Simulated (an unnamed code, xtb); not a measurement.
One start relaxed at several levels (xtb for GFN2-xTB, else the unnamed code in def2-TZVP; the unnamed code runs restricted): C2H8GaN (intended: SMILES C[N](C)[GaH2]), force-field geometry of the drawing.

```xyz
12

C     -1.1012    -0.0182     0.7948
N      0.2843     0.3675     0.5495
C      1.0297    -0.8775     0.3481
Ga     0.3599     1.4456    -1.0887
H     -1.1842    -1.0784     1.0494
H     -1.4981     0.5837     1.6469
H     -1.7060     0.1630    -0.1301
H      0.7240    -1.6502     1.0496
H      2.1150    -0.6412     0.4097
H      0.7724    -1.1993    -0.6963
H      1.2480     0.8725    -2.2973
H     -1.0438     2.0325    -1.6357
```
Charge 0, spin multiplicity 1.

Bonds are judged by distance (1.2 times the sum of covalent radii, 1.32 for bridging hydrogen, 1.5 where pieces are held stiffly; atoms across a flat four-ring of two O, N, S or halogen bridges, and doubly bridged s-block atoms, are not joined).

```csv
level,first stationary point,lowering from it (kcal/mol),final structure,point group,C–N bonds (Å),Ga–N bonds (Å),C–H bonds (Å),lowest mode (cm⁻¹),"rough cost (core-s, shared machine)"
GFN2-xTB,minimum,0.0,same bonds,C2v,1.450,1.821,1.096 to 1.097,168,-
PBE,minimum,0.0,same bonds,C2v,1.451,1.839,1.099 to 1.108,182,200
PBE0,minimum,0.0,same bonds,C2v,1.440,1.822,1.092 to 1.100,184,600
```
